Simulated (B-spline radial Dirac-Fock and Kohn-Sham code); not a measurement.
Photoemission from Th at 5190 eV, detector at θ = 54.7°, φ = 0°

System: neutral thorium in the configuration [Rn] 6d2 7s2. Calculated with a radial atomic solver, using Dirac-Hartree-Slater photoionisation with a Latter tail; cross sections with all multipoles, angular parameters from the dipole term and its interference with E2. Thresholds are tabulated edges, those marked * orbital energies of the model. For linearly polarised light dσ/dΩ = σ/(4π) [1 + β P₂(cos θ) + (δ + γ cos²θ) sin θ cos φ], with θ from the polarisation vector and φ the angle between the beam and the projection of the electron momentum on the plane normal to the polarisation. The dipole factor is 1 + βP₂ and the non-dipole term is the rest of the bracket. Open shells are filled statistically over j.

Input file task.json (cfg lists n, l and occupation; rrms is the nuclear radius in fm):

```json
{"items": [{
  "Z": 90,
  "q": 0,
  "cfg": [[1, 0, 2], [2, 0, 2], [2, 1, 6], [3, 0, 2], [3, 1, 6], [3, 2, 10], [4, 0, 2], [4, 1, 6], [4, 2, 10], [4, 3, 14], [5, 0, 2], [5, 1, 6], [5, 2, 10], [6, 0, 2], [6, 1, 6], [6, 2, 2], [7, 0, 2]],
  "A": 232,
  "rrms": 5.7848,
  "do": "xps",
  "hv": [60, 73.1, 97.7, 129.0, 133.0, 143.0, 150, 169.0, 200, 296.0, 300, 320.0, 400, 738.0, 770.0, 884.0, 899.0, 1000, 1110.0, 2320.0, 2450.0, 2700.0, 4380.0, 5190.0, 5220.0, 5414.7, 6340.0, 8047.8, 10500.0, 10800.0],
  "edges": {"K": 109651.0, "L1": 20472.0, "L2": 19693.0, "L3": 16300.0, "M1": 5182.0, "M2": 4830.0, "M3": 4046.0, "M4": 3491.0, "M5": 3332.0, "N1": 1330.0, "N2": 1168.0, "N3": 966.4, "N4": 712.1, "N5": 675.2, "N6": 342.4, "N7": 333.1, "O1": 290.0, "O2": 229.0, "O3": 182.0, "O4": 92.5, "O5": 85.4}
}]}
```

Launch: `python xray2_run.py task.json out`

```csv
subshell,threshold (eV),σ (kb),β,γ,δ,dipole factor,non-dipole term,dσ/dΩ (kb/sr)
3p1/2,4830.0,20.0,0.94,0.63,0.204,1.001,+0.338,2.13
3p3/2,4046.0,50.7,1.28,0.22,0.037,1.001,+0.090,4.40
3d3/2,3491.0,68.9,1.06,-0.19,0.047,1.001,-0.013,5.41
3d5/2,3332.0,92.7,1.15,-0.09,0.046,1.001,+0.014,7.49
4s,1330.0,4.84,1.82,0.34,-0.004,1.002,+0.090,0.421
4p1/2,1168.0,6.27,1.68,0.03,-0.009,1.001,-0.001,0.499
4p3/2,966.4,13.4,1.70,-0.06,0.007,1.001,-0.009,1.06
4d3/2,712.1,12.5,1.41,0.30,0.061,1.001,+0.132,1.13
4d5/2,675.2,16.8,1.35,0.39,0.057,1.001,+0.153,1.54
4f5/2,342.4,4.29,1.00,0.96,0.211,1.001,+0.434,0.490
4f7/2,333.1,5.27,0.97,0.98,0.214,1.001,+0.443,0.606
5s,290.0,1.30,1.83,0.19,-0.004,1.002,+0.049,0.109
5p1/2,229.0,1.53,1.72,0.00,-0.010,1.002,-0.009,0.121
5p3/2,182.0,3.12,1.74,-0.04,0.008,1.002,-0.005,0.248
5d3/2,92.50,2.28,1.44,0.38,0.058,1.001,+0.151,0.209
5d5/2,85.40,3.02,1.36,0.46,0.056,1.001,+0.171,0.282
6s,50.02*,0.277,1.83,0.16,-0.004,1.002,+0.041,0.0230
6p1/2,32.99*,0.282,1.73,0.00,-0.010,1.002,-0.010,0.0223
6p3/2,24.46*,0.537,1.75,-0.04,0.009,1.002,-0.003,0.0427
6d3/2,5.19*,0.0407,1.45,0.39,0.058,1.001,+0.154,0.00374
6d5/2,4.57*,0.0506,1.36,0.47,0.056,1.001,+0.173,0.00473
7s,5.73*,0.0325,1.83,0.16,-0.005,1.002,+0.039,0.00269
```
